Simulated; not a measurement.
Consider the cleavage of the Al–Si bond: `NC[SiH2][AlH2]` + `N[SiH2][GeH3]` → `[AlH2][NH][SiH2][GeH3]` + `NC[SiH3]`.

Program: an electronic-structure code. Geometries: PBE0-D4/def2-TZVP. ΔE: electronic, gas phase. CBS: MP2 limit from def2 TZ/QZ plus the TZ coupled-cluster correction, frozen cores. Functionals use def2-TZVPP. B3LYP here is the variant with VWN-RPA as its local correlation; programs differ in this. For Ge outer-core shells are correlated without core-valence functions, which leaves a few kJ/mol of doubt a bond. Scalar relativity is left out up to krypton. One conformer a species, not always the lowest.

Task: Is it downhill or uphill in electronic energy at CCSD(T)/CBS, and by how much? (Best estimate.)

Result: Computed: Downhill: ΔE = -27.1 kcal/mol.

Task: What do these levels give: r2SCAN-D4, B3LYP-D4, ωB97M-V, B2PLYP, B3LYP, CCSD/def2-TZVPP, CCSD(T)/def2-TZVPP, HF/def2-QZVPP, MP2/def2-QZVPP, SCS-MP2/def2-QZVPP, HF/CBS(def2), MP2/CBS(def2)? (Best estimate.)

Result: The calculation gave: r2SCAN-D4 -26.3, B3LYP-D4 -27.1, ωB97M-V -27.9, B2PLYP -27.9, B3LYP -26.5, CCSD/def2-TZVPP -27.4, CCSD(T)/def2-TZVPP -27.3, HF/def2-QZVPP -29.0, MP2/def2-QZVPP -29.5, SCS-MP2/def2-QZVPP -29.5, HF/CBS(def2) -29.0, MP2/CBS(def2) -29.2 kcal/mol.

Largest T1 diagnostic among the species: 0.012.

From PBE to PBE0 (25 % exact exchange), in def2-TZVPP and without D4, ΔE moves by −0.8 kcal/mol.

Wall-clock times of runs on species here (10 to 12 atoms): PBE0-D4/def2-TZVPP single point (4 runs), 1.9 to 4 s each; wB97M-V/def2-TZVPP single point (4 runs), 8.5 to 17 s each; MP2/def2-QZVPP single point (4 runs), 14 to 36 s each; PBE0-D4/def2-TZVP vibrational analysis (3 runs), 81 s to 3.2 min each. They ran on 2 to 4 threads of various Arm Neoverse and Intel Xeon processors (where recorded). Some hosts were shared, and the program was a development build.
